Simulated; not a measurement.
def2 core potentials replace the inner electrons of Sn. The geometry has D5h symmetry (within 0.05 Å) and had no frequency check at the DFT level, so a distortion to lower symmetry isn't ruled out.

Species: C10H10Sn (charge 0, multiplicity 1), formula C10H10Sn.

**Question.** How many basis functions does frozen-core CCSD(T)/def2-SVP // B3LYP-D3(BJ)/def2-SVP use, how many core orbitals are frozen, and how many electrons are correlated?

**Answer.** 216 basis functions and 14 frozen orbitals, which leaves 64 correlated electrons (filled d shells below the valence shell are correlated). Core time is of the order of minutes.
